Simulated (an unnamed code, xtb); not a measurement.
## Two isomers of C2H7ClSi3

We compare a, `C#C[Si@@H](Cl)[SiH2][SiH3]`, a singlet, with b, `C#C[Si]([SiH3])([SiH3])Cl`, a singlet. Both are isolated molecules in the gas phase, relaxed with PBE0-D3(BJ)/def2-SVP, each in the lowest conformer that the search found.

**Question.** Estimate E(b) − E(a) at the level CCSD(T)/def2-SVP + ΔMP2/def2-TZVPP.

**Answer.** Too close to call at this level: CCSD(T)/def2-SVP + ΔMP2/def2-TZVPP gives E(b) − E(a) = +0.74 kcal/mol.

The same difference at several levels:

| level | geometry | E(b) − E(a) (kcal/mol) | departure from the last row (kcal/mol) | job, with rough time for the two |
| --- | --- | --- | --- | --- |
| PBE0-D3(BJ)/def2-SVP | PBE0-D3(BJ)/def2-SVP | +1.28 | +0.54 | optimisation, 79 s |
| HF/def2-SVP | PBE0-D3(BJ)/def2-SVP | +1.32 | +0.58 | part of the CCSD(T) run |
| MP2/def2-SVP | PBE0-D3(BJ)/def2-SVP | +1.29 | +0.55 | part of the CCSD(T) run |
| CCSD(T)/def2-SVP | PBE0-D3(BJ)/def2-SVP | +1.34 | +0.60 | single point |
| CCSD(T)/def2-SVP + ΔMP2/def2-TZVPP | PBE0-D3(BJ)/def2-SVP | +0.74 |  | single point, 46 s |

As drawn, both hold the same kinds of bond in the same numbers.

The largest departure from CCSD(T)/def2-SVP + ΔMP2/def2-TZVPP is that of CCSD(T)/def2-SVP, 0.60 kcal/mol. Levels run at GFN2-xTB geometries aren't shown. The last row adds to CCSD(T) the change of the MP2 difference between the two basis sets, here −0.60 kcal/mol.

With thermal terms from frequencies at re-optimised GFN2-xTB minima (ideal gas, soft modes damped towards free rotors, one conformer each, 298.15 K, 1 atm): the zero-point term adds −0.20 kcal/mol; ΔH is +0.85 and ΔG +0.13 kcal/mol.

The correlated steps freeze 22 core orbitals. Mirror images aren't counted in ΔG. Programs: unnamed code, xtb 6.7.1; the last row on 2 threads of Intel(R) Xeon(R) 6975P-C (Granite Rapids) on a shared host.

Wall-clock times with 13 atoms in the input: unnamed code (10 runs), 0.24 to 57 s each. They ran on 2 threads of Intel Xeon 6975P-C (Granite Rapids). The times give a sense of scale. The machines were shared with other jobs. The unnamed code was a development build.
